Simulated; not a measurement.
Np4+, configuration [Rn] 5f3. Calculated with a radial shooting solver on a logarithmic mesh with Libxc functionals: scalar-relativistic Kohn-Sham, LDA (Slater exchange, Perdew-Wang correlation), spin-polarised, spherical densities, finite nucleus; open shells are filled with parallel spins first (spin-orbit coupling, left out, can overturn this in heavy ions); Fermi nuclear charge, rms radius 5.7436 fm.

Local quantities along the radius. ELF = 1/(1 + alpha^2) is the electron localisation function; alpha = (tau - tau_W)/tau_unif compares the Pauli kinetic energy density with that of the uniform gas (summed over spins); r v_xc is r times the local exchange-correlation potential of spin up (hartree bohr); -r V(r) is the screened charge that the Kohn-Sham potential of spin up presents (atomic units); 4 pi r^2 rho is in e/bohr. tau is taken from the large components.

| r (bohr) | ELF | alpha | r v_xc | -r V(r) | 4 pi r^2 rho |
|---|---|---|---|---|---|
| 0.0008483 | 1.000 | 0.01952 | -0.1067 | 92.45 | 18.77 |
| 0.00114 | 1.000 | 0.02229 | -0.1339 | 92.25 | 27.52 |
| 0.001546 | 0.999 | 0.02654 | -0.1677 | 91.98 | 39.90 |
| 0.002095 | 0.999 | 0.03322 | -0.2081 | 91.61 | 56.26 |
| 0.002839 | 0.998 | 0.04432 | -0.2551 | 91.12 | 76.39 |
| 0.003817 | 0.996 | 0.06349 | -0.3061 | 90.48 | 98.08 |
| 0.005173 | 0.990 | 0.1017 | -0.3612 | 89.62 | 118.8 |
| 0.007011 | 0.967 | 0.1844 | -0.4145 | 88.50 | 132.3 |
| 0.009501 | 0.874 | 0.3792 | -0.4606 | 87.05 | 133.7 |
| 0.01277 | 0.610 | 0.7994 | -0.4973 | 85.26 | 124.9 |
| 0.01731 | 0.354 | 1.350 | -0.5410 | 82.94 | 118.3 |
| 0.02346 | 0.407 | 1.206 | -0.6225 | 80.04 | 132.6 |
| 0.0318 | 0.661 | 0.7161 | -0.7436 | 76.46 | 166.4 |
| 0.04275 | 0.739 | 0.5946 | -0.8482 | 72.25 | 183.2 |
| 0.05794 | 0.516 | 0.9682 | -0.8995 | 67.14 | 160.3 |
| 0.07853 | 0.362 | 1.329 | -0.9680 | 61.20 | 146.4 |
| 0.1064 | 0.637 | 0.7546 | -1.135 | 54.52 | 173.3 |
| 0.1431 | 0.648 | 0.7371 | -1.218 | 47.46 | 157.7 |
| 0.1939 | 0.309 | 1.496 | -1.202 | 39.88 | 110.1 |
| 0.2628 | 0.605 | 0.8073 | -1.390 | 32.25 | 124.6 |
| 0.3562 | 0.677 | 0.6908 | -1.463 | 25.17 | 105.9 |
| 0.4789 | 0.330 | 1.425 | -1.302 | 19.36 | 53.71 |
| 0.649 | 0.559 | 0.8886 | -1.333 | 14.45 | 40.40 |
| 0.8796 | 0.563 | 0.8807 | -1.341 | 10.55 | 27.86 |
| 1.192 | 0.390 | 1.250 | -1.250 | 7.788 | 14.95 |
| 1.603 | 0.613 | 0.7949 | -1.185 | 6.106 | 9.047 |
| 2.172 | 0.567 | 0.8745 | -0.9686 | 5.155 | 3.368 |
| 2.944 | 0.134 | 2.541 | -0.6092 | 4.626 | 0.5066 |
| 3.99 | 0.003 | 19.33 | -0.2733 | 4.274 | 0.02353 |
| 5.364 | 0.000 | 406.7 | -0.08044 | 4.080 | 0.0002921 |

On this mesh the ELF has minima near r = 0.020, 0.079, 0.19, 0.48, 1.2 bohr, which separate the shells, and maxima near 0.043 (0.74), 0.12 (0.70), 0.31 (0.71), 0.76 (0.65), 1.9 (0.65).

Cost: the calculation behind this took 0.45 s (wall time) on one thread (processor not recorded).
